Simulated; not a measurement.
`C=CC(O)F` + `N[SiH](Cl)O[SiH3]` → `C=C[Si](N)(Cl)O[SiH3]` + `OCF`  (formal exchange of groups at a C–C bond)

Computed with an electronic-structure code on PBE0-D4/def2-TZVP structures; ΔE is electronic, products minus reactants. CCSD(T)/CBS is the MP2 limit (def2-TZVPP, def2-QZVPP) plus CCSD(T) − MP2 in def2-TZVPP, frozen cores. DFT in def2-TZVPP. B3LYP here is the variant with VWN-RPA as its local correlation; programs differ in this. Each species was taken in one conformer, which may not be the lowest.

Q: Is it downhill or uphill in electronic energy at CCSD(T)/CBS, and by how much? (An estimate is asked.)

A: the program gave: Downhill: ΔE = -27.3 kJ/mol.

Q: What do these levels give: PBE-D4, r2SCAN-D4, PBE0-D4, B3LYP-D4, ωB97X-V, B2PLYP, PBE0, B3LYP, HF/def2-QZVPP, MP2/def2-QZVPP, HF/CBS(def2), MP2/CBS(def2)? (Estimate.)

A: the program gave: PBE-D4 -26.3, r2SCAN-D4 -24.5, PBE0-D4 -27.2, B3LYP-D4 -30.1, ωB97X-V -24.2, B2PLYP -25.0, PBE0 -22.4, B3LYP -22.3, HF/def2-QZVPP -23.4, MP2/def2-QZVPP -29.7, HF/CBS(def2) -23.4, MP2/CBS(def2) -30.0 kJ/mol.

Largest T1 diagnostic among the species: 0.012.

The D4 term adds −7.8 kJ/mol with B3LYP and −4.8 kJ/mol with PBE0; it sums over pairs of atoms, weighted by their polarisabilities, and B3LYP, whose exchange is more repulsive, gets the larger term. In def2-TZVPP, CCSD(T) changes the Hartree–Fock value by −3.2 kJ/mol (the triples alone add −0.4 kJ/mol) and MP2 changes it by −5.9 kJ/mol.

Wall times of runs on species here (6 to 15 atoms): PBE0-D4/def2-TZVPP single point (4 runs), 0.9 to 6 s each on 2 to 4 threads, plus one NVIDIA H100 GPU for 2 of the runs; PBE0-D4/def2-TZVP vibrational analysis (2 runs), 24 to 54 s each on 2 threads, plus one NVIDIA H100 GPU for one of the runs. They ran on AMD EPYC 7R13 or Arm Neoverse V2 (where recorded). Some hosts and some GPUs were shared, so the times are rough. The program was a development build.
